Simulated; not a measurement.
Reactions of CH7FOSi2, SMILES `C[Si](O)(F)[SiH3]`.

Program: an electronic-structure code. Geometries: PBE0-D4/def2-TZVP. ΔE: electronic, gas phase. CCSD(T)/CBS is the MP2 limit (def2-TZVPP, def2-QZVPP) plus CCSD(T) − MP2 in def2-TZVPP, frozen cores. This one scheme is used for every species. Functionals use def2-TZVPP. For Ge outer-core shells are correlated without core-valence functions, which leaves a few kJ/mol of doubt a bond. Scalar relativity is left out up to krypton. Each species was taken in one conformer, which may not be the lowest.

| reaction | B2PLYP (kcal/mol) | MP2/CBS(def2) (kcal/mol) | ωB97X-V (kcal/mol) | PBE0-D4 (kcal/mol) |
| --- | --- | --- | --- | --- |
| `C[Si](O)(F)[SiH3]` + `[F][Zn][CH2][SiH3]` → `C[Si](F)([SiH3])[SiH3]` + `O[CH2][Zn][F]` | 59.1 | 63.6 | 57.1 | 54.3 |
| `C[Si](O)(F)[SiH3]` + `OC(O)(F)CF` → `OC(F)([SiH3])CF` + `C[Si](O)(O)F` | -30.2 | -32.9 | -27.7 | -25.6 |
| `C[Si](O)(F)[SiH3]` + `[OH][GeH2][SH]` → `C[Si](F)([SiH3])S` + `[OH][GeH2][OH]` | 14.0 | 12.9 | 13.3 | 13.2 |
| `C[Si](O)(F)[SiH3]` + `C=N` → `N=C[Si](O)(F)[SiH3]` + CH₄ | -0.1 | -0.1 | 0.0 | -0.2 |
| `C[Si](O)(F)[SiH3]` → `FC([SiH3])O[SiH3]` | 77.5 | 82.6 | 75.8 | 79.1 |
| `C[Si](O)(F)[SiH3]` + `N=C=C=O` → `CN=C=C=O` + `O[SiH](F)[SiH3]` | 13.9 | 15.3 | 14.9 | 14.8 |
| `C[Si](O)(F)[SiH3]` + `CC(F)CCl` → `C[SiH](O)[SiH3]` + `CC(F)(F)CCl` | 47.0 | 49.4 | 44.5 | 44.3 |
| `C[Si](O)(F)[SiH3]` + `N=CCl` → `N=C[Si](O)(F)[SiH3]` + `CCl` | 9.3 | 9.5 | 8.9 | 10.0 |
| `C[Si](O)(F)[SiH3]` → `CO[SiH](F)[SiH3]` | 24.3 | 27.2 | 24.1 | 25.6 |
| `C[Si](O)(F)[SiH3]` → `O[SiH](F)C[SiH3]` | -2.9 | -4.8 | -2.3 | -0.7 |

(1) Give the CCSD(T)/CBS values in the same order. (An estimate is asked.)

Largest T1 diagnostic: 0.019, for `N=C=C=O`.

Answers

(1) Computed: 59.9, -30.5, 13.4, 0.0, 80.0, 15.8, 47.4, 8.2, 25.7, -3.2 kcal/mol.

Wall times of runs on species here (5 to 14 atoms): PBE0-D4/def2-TZVPP single point (24 runs), 0.25 to 6.5 s each on 2 to 4 threads, plus one NVIDIA H100 GPU for 2 of the runs; PBE0-D4/def2-TZVP vibrational analysis (15 runs), 1.7 s to 5 min each on 2 to 4 threads, plus one NVIDIA H100 GPU for one of the runs. They ran on various AMD EPYC and Arm Neoverse processors (where recorded). Some hosts and some GPUs were shared, so the times are rough. The program was a development build.
